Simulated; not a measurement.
A set of 12 reactions (ligand exchange), with CCSD(T)/CBS values in kJ/mol:

```
                                                                        reaction      ΔE
                            `C[CH]([AlH2])BF` + CH₃NH₂ → `CNBF` + `C[CH2][AlH2]`  -104.3
      `[SiH3][AlH][S][SiH3]` + `[AlH2][SH]` → `[AlH2][S][AlH][SiH3]` + `[SiH3]S`    -0.9
                             `C/C(O)=N\[SiH3]` + `OCS` → `OCS[SiH3]` + `CC(=N)O`   -17.3
                               `BOC(F)Cl` + `OB[SiH3]` → `BOB[SiH3]` + `OC(F)Cl`    17.6
                                    `BOC` + `C=C[SiH2]N` → `BN[SiH2]C=C` + CH₃OH     7.8
                     `[NH2][Zn][AlH][Cl]` + HCl → `[Cl][AlH][Cl]` + `[NH2][ZnH]`  -125.5
                    `OC#[C][GeH3]` + `CO[SiH2]N` → `CO[SiH2][NH][GeH3]` + `C#CO`    15.3
                           `N#C[Si](F)(F)F` + `C=CS` → `C=CS[Si](F)(F)F` + `C#N`   -32.0
`[SiH3][SiH]1C[Se]1` + `O[SiH2][AlH2]` → `[AlH2][SiH2]O[SiH3]` + `C1[SiH2][Se]1`   -92.3
                                     `BOCO[SiH3]` + `CCS` → `CCS[SiH3]` + `BOCO`    27.5
                                       `CB[SiH2]BC` + `BS` → `BSBC` + `CB[SiH3]`   -84.1
                      `[CH3][GeH]([Cl])[Cl]` + H₂S → `[SH][GeH]([Cl])[Cl]` + CH₄   -46.6
```

Computed with an electronic-structure code on PBE0-D4/def2-TZVP structures; ΔE is electronic, products minus reactants. CCSD(T)/CBS adds triple-zeta CCSD(T) − MP2 to the extrapolated MP2 energy (def2 sets, frozen cores). This one scheme is used for every species. DFT in def2-TZVPP. B3LYP here is the variant with VWN-RPA as its local correlation; programs differ in this. For Ge, Se outer-core shells are correlated without core-valence functions, which leaves a few kJ/mol of doubt a bond. Scalar relativity is left out up to krypton. Each species was taken in one conformer, which may not be the lowest. Close contacts that the SMILES don't draw, and that count in the energies: H···Al 2.01 Å in `[AlH2][S][AlH][SiH3]`.

Give the mean, mean absolute and largest difference (level minus CCSD(T)/CBS, kJ/mol) for: PBE-D4, r2SCAN-D4, PBE0-D4, B3LYP-D4, ωB97X-V, ωB97M-V, B2PLYP, PBE, r2SCAN, B3LYP, MP2/def2-TZVPP, HF/def2-QZVPP, MP2/def2-QZVPP, SCS-MP2/def2-QZVPP. (Estimate.)

Computed: 
| level | mean | mean absolute | largest |
| --- | --- | --- | --- |
| PBE-D4 | 2.3 | 8.0 | 25.7 |
| r2SCAN-D4 | -0.1 | 3.8 | -6.9 |
| PBE0-D4 | 0.5 | 5.2 | 17.1 |
| B3LYP-D4 | 0.6 | 3.0 | -6.7 |
| ωB97X-V | 0.2 | 1.3 | -2.9 |
| ωB97M-V | -0.6 | 1.7 | -3.7 |
| B2PLYP | 0.7 | 4.1 | 7.9 |
| PBE | 3.1 | 8.2 | 24.4 |
| r2SCAN | 0.0 | 4.0 | -6.8 |
| B3LYP | 2.0 | 4.9 | 11.6 |
| MP2/def2-TZVPP | -1.3 | 3.1 | -9.6 |
| HF/def2-QZVPP | -1.4 | 12.2 | -32.9 |
| MP2/def2-QZVPP | -1.9 | 2.7 | -9.4 |
| SCS-MP2/def2-QZVPP | -1.2 | 4.2 | -11.9 |

The largest T1 diagnostic in the set is 0.016, for `[NH2][ZnH]` (customary mark 0.02).

CCSD(T)/CBS is a level of theory with its own doubt, and the functionals carry their triple-zeta basis error, so these figures describe this set and don't rank the functionals.

Wall times of runs on species here (2 to 15 atoms): PBE-D4/def2-TZVPP single point (48 runs), 0.2 to 9 s each on 2 to 4 threads, plus one NVIDIA H100 GPU for 2 of the runs; B3LYP-D4/def2-TZVPP single point (48 runs), 0.25 to 15 s each on 2 to 4 threads, plus one NVIDIA H100 GPU for 2 of the runs; B97M-V/def2-TZVPP single point (40 runs), 0.55 to 21 s each on 2 to 4 threads; CCSD(T)/def2-QZVPP single point (14 runs), 0.95 s to 5.6 min each on 2 to 4 threads, plus one NVIDIA H100 GPU for 4 of the runs; PBE0-D4/def2-TZVP relaxation (48 runs), 0.6 s to 2.6 min each on 2 to 4 threads, plus one NVIDIA H100 GPU for 4 of the runs; PBE0-D4/def2-TZVP vibrational analysis (40 runs), 1.5 s to 6.6 min each on 2 to 4 threads, plus one NVIDIA H100 GPU for one of the runs. They ran on various AMD EPYC, Arm Neoverse and Intel Xeon processors (where recorded). Some hosts and some GPUs were shared, and the program was a development build.
